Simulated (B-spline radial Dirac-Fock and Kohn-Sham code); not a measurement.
Widths and yields of inner-shell holes in Os⁴⁺

System: osmium as Os⁴⁺, [Xe] 4f14 5d4, inside a Watson sphere of charge -4 and radius 2.7 Å (a model of the Madelung potential; inside it an electron's potential energy is raised by 21.3 eV).

The run's input, task.json:

```json
{"items": [{
  "Z": 76,
  "q": 4,
  "cfg": [[1, 0, 2], [2, 0, 2], [2, 1, 6], [3, 0, 2], [3, 1, 6], [3, 2, 10], [4, 0, 2], [4, 1, 6], [4, 2, 10], [4, 3, 14], [5, 0, 2], [5, 1, 6], [5, 2, 4]],
  "A": 192,
  "rrms": 5.4126,
  "watson": [-4, 2.7],
  "do": ["binding", "quiet", "decay"],
  "holes": ["K", "L1", "L2", "L3", "M1", "M2", "M3", "M4", "M5", "N1", "N2", "N3", "N4", "N5", "N6", "N7"]
}]}
```

Launch: `python xray_run.py task.json out`

Method: one-electron (LDA, Dirac) transition rates at Dirac-Fock energies. Computed with a radial B-spline solver.

Partial widths are in eV. Coster-Kronig decay leaves a hole in the same principal shell; its rates are the weakest part of the model, often 1.5 to 2.5 times too large and more for N holes. Holes without an open Auger channel, or with an unreliable SCF state, are not listed.

| hole | radiative | Auger | Coster-Kronig | total | fluorescence yield | lifetime (fs) |
| --- | --- | --- | --- | --- | --- | --- |
| 1s | 41.6 | 1.61 | 0 | 43.2 | 0.963 | 0.0152 |
| 2s | 0.934 | 1.94 | 6.41 | 9.29 | 0.100 | 0.0708 |
| 2p1/2 | 1.60 | 2.84 | 0.701 | 5.14 | 0.311 | 0.128 |
| 2p3/2 | 1.42 | 3.67 | 0 | 5.09 | 0.279 | 0.129 |
| 3s | 0.0346 | 1.09 | 16.3 | 17.4 | 0.00198 | 0.0378 |
| 3p1/2 | 0.0365 | 1.19 | 11.2 | 12.5 | 0.00293 | 0.0528 |
| 3p3/2 | 0.0384 | 1.47 | 7.98 | 9.49 | 0.00405 | 0.0693 |
| 3d3/2 | 0.0467 | 1.93 | 0.0482 | 2.02 | 0.0231 | 0.326 |
| 3d5/2 | 0.0440 | 2.01 | 0 | 2.06 | 0.0214 | 0.320 |
| 4s | 0.00120 | 0.128 | 12.3 | 12.4 | 9.69e-05 | 0.0529 |
| 4p1/2 | 0.00195 | 0.135 | 11.9 | 12.1 | 0.000162 | 0.0545 |
| 4p3/2 | 0.00123 | 0.147 | 9.17 | 9.32 | 0.000132 | 0.0706 |
| 4d3/2 | 0.00154 | 0.151 | 7.12 | 7.27 | 0.000212 | 0.0906 |
| 4d5/2 | 0.00135 | 0.174 | 6.74 | 6.92 | 0.000196 | 0.0951 |
| 4f5/2 | 1.93e-06 | 0.0701 | 0 | 0.0701 | 2.76e-05 | 9.39 |
| 4f7/2 | 1.79e-06 | 0.0671 | 0 | 0.0671 | 2.66e-05 | 9.82 |
